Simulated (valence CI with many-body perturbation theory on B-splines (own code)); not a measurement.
## Hyperfine factors and g values of Th¹⁸⁺

Calculated by relativistic CI+MBPT: four valence electrons over a frozen Dirac-Fock core [Xe] 4f14, radial functions for each j: 9 s, 9 p, 10 d, 8 f, 5 g, 3 h, 1 i, with the one-electron correlation potential Σ1 (screened to all orders), the two-electron term Σ2, the three-electron term Σ3, Breit, model QED; selected single and double excitations, second order for the rest (own B-spline code, finite nucleus).

No measured levels were compared; by estimate terms of the open shell hold to 2 to 4 % of their energy, and close levels can change places. The list stops below the first excitations out of the core. Only levels of the ground parity were solved; by the run's estimate the other parity begins above the list, which can be wrong where configurations are misplaced.

A/g_I is the dipole constant over the nuclear g factor μ/I (μ in nuclear magnetons, uniformly magnetised nucleus), B/Q the quadrupole constant per barn. Both hold the static response of the core; the bare values leave it out. Large factors of s and p1/2 electrons are usually good to 5 to 10 %; those of open d and f shells near neutrality can be off by tens of per cent, and small factors of p3/2, d and f electrons come from cancelling terms and can be off by a factor of two or in sign, in half-filled shells by more. B is blank for J = 1/2, where it vanishes, and for nearly pure S terms. Energies count from the lowest level. Levels with J = 0 are left out.

Levels are named by their leading jj configuration (3d3/2^4 stands for four electrons in 3d with j = 3/2), which in mixed levels can hold well under half, so a name can repeat and another be missing. Letters in brackets count levels of one name in rising energy.

```csv
Level,E (cm⁻¹),g,A/g_I (MHz),A/g_I bare,B/Q (MHz/b),B/Q bare
(5d3/2^3 5d5/2) J=1,53225,1.499,-2720,-786,2100,1850
(5d3/2^3 5d5/2) J=2,74141,1.278,2080,3400,5220,4660
(5d3/2^3 5d5/2) J=4,74615,1.089,5250,5850,-346,-594
(5d3/2^3 5d5/2) J=3,80631,1.178,4030,5020,3710,3210
(5d3/2^2 5d5/2^2) J=2 [a],125740,1.186,1590,2160,4490,4100
(5d3/2^2 5d5/2^2) J=4 [a],127320,1.160,3840,4660,-3110,-2970
(5d3/2^2 5d5/2^2) J=3 [a],129530,1.139,3420,4020,1000,896
(5d3/2^2 5d5/2^2) J=5,137800,1.085,4870,5360,5450,4820
(5d3/2^2 5d5/2^2) J=1,142430,1.136,5120,6020,596,478
(5d3/2^2 5d5/2^2) J=6,143820,1.083,5160,5690,6640,5850
(5d3/2^2 5d5/2^2) J=3 [b],150220,1.101,5310,6000,1810,1620
(5d3/2^2 5d5/2^2) J=4 [b],150840,1.034,5840,6150,-1880,-1610
(5d3/2^2 5d5/2^2) J=2 [b],152270,1.098,4860,5430,2420,2150
(5d3/2^2 5d5/2^2) J=2 [c],172460,1.001,7120,7460,-990,-961
(5d3/2^2 5d5/2^2) J=4 [c],177660,1.220,2920,4000,10200,9210
(5d3/2^2 5d5/2^2) J=2 [d],196100,1.188,3960,5000,-2630,-2270
(5d3/2 5d5/2^3) J=4 [a],199650,1.130,3490,4020,-4970,-4550
(5d3/2 5d5/2^3) J=3 [a],199680,1.170,2470,3100,1080,1090
(5d3/2 5d5/2^3) J=1 [a],207610,0.925,6090,5660,2360,2040
(5d3/2 5d5/2^3) J=5,209340,1.146,3890,4620,-4080,-3710
(5d3/2 5d5/2^3) J=6,211700,1.081,4850,5300,8380,7660
(5d3/2 5d5/2^3) J=2 [a],222110,1.052,5630,6040,5070,4410
(5d3/2 5d5/2^3) J=3 [b],225480,1.092,4720,5230,2470,2410
(5d3/2 5d5/2^3) J=1 [b],246810,1.436,-995,861,-3910,-3450
(5d3/2 5d5/2^3) J=3 [c],247100,1.063,5350,5770,8320,7370
(5d3/2 5d5/2^3) J=4 [b],250510,1.046,5530,5870,8200,7490
(5d3/2 5d5/2^3) J=2 [b],255230,1.122,4510,5180,-9620,-8590
(5d5/2^4) J=4,282750,1.162,3140,3840,-7260,-6420
(5d5/2^4) J=2,300230,1.065,4010,4180,3590,3150
```

Take the isotope of mass number 229, with I = 5/2, μ = 0.46 μN and Q = 3.11 b. What is the hyperfine structure of (5d3/2^2 5d5/2^2) J=5?

From the table A = 896 MHz, B = 17000 MHz. Shifts from the centre of gravity in MHz: F = 5/2: -6070, F = 7/2: -8090, F = 9/2: -8650, F = 11/2: -6220, F = 13/2: 1080, F = 15/2: 15400.

Cost: the calculation behind this took 2.9 min of wall time on one thread of Arm Neoverse V1. The host was shared with other jobs.
